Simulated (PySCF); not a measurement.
## Structure from NMR data

An unknown has the formula C₄H₁₁BO₂. Its calculated NMR data are:

$^{1}$H NMR (500 MHz, computed): δ 4.09 (br, 1H), 3.96 (sept, J = 7.3 Hz, 1H), 3.72 (s, 3H), 1.36 (d, J = 7.3 Hz, 6H).

$^{13}$C{$^{1}$H} NMR (computed): δ 70.2 (CH), 55.8 (CH3), 23.9 (CH3, 2C).

Theoretical values (PySCF): J couplings at B3LYP/pcJ-1 (spin–dipole term only in couplings to heteroatoms), geometry: PBE0-D3(BJ)/def2-SVP, NMR shieldings at PBE0/pcSseg-1/GIAO. One computed conformer, no solvent model, one averaged value for each set of equivalent atoms, non-relativistic.

Referencing at the same level of theory: $^{1}$H, $^{13}$C against TMS.

Q: Deduce the structure.

A: 
1. 3 carbon signals for 4 carbons: some carbons are equivalent by symmetry or fast rotation.
2. Carbon types of the structure: 1 × CH, 3 × CH3, leaving 1 H on heteroatoms.
3. δC 70.2: sp3 CH bonded to O; deshielded by the electronegative neighbour.
4. δC 55.8: methyl carbon bonded to O; the inductive effect lowers its shielding.
5. δC 23.9: methyl carbon; aliphatic region, no heteroatom directly attached.
6. δH 4.09: hydrogen on a boron bonded to 2 O.
7. δH 3.96: hydrogen on an sp3 CH bonded to O; its carbon carries O, hence the downfield position.
8. δH 3.72: hydrogen on a methyl carbon bonded to O; its carbon carries O, an electronegative neighbour.
9. δH 1.36: hydrogen on a methyl carbon.
10. The protons at 3.96 and 1.36 share a coupling of 7.3 Hz (vicinal).

The compound is `COBOC(C)C`.

The data come from this structure; uniqueness wasn't tested.

Hydrogens on boron are broadened and split by $^{11}$B (spin 3/2, 80 %) and 10B (spin 3). Splittings below 1 Hz are ignored in the labels, and close J values are merged. Unscaled 3J(H,H) at this level run about 10 % above measured values. Shifts are as computed. Against solution values, carbons near 30 ppm lie about +2 ppm off and those near 130 ppm about +5 ppm. Of 1309 compounds with measured shifts, 239 miss one by over three times the rms of a fit or turn the order of signals round; such compounds aren't used in these exercises.

Wall times with 18 atoms in the input: PBE0/pcSseg-1 NMR shielding, 39 s; B3LYP/pcJ-1 indirect spin-spin coupling, 2.5 min. They ran on one thread of Arm Neoverse N1. The times give a sense of scale, and aren't a controlled comparison. The hosts were shared with other jobs, which can slow a run.
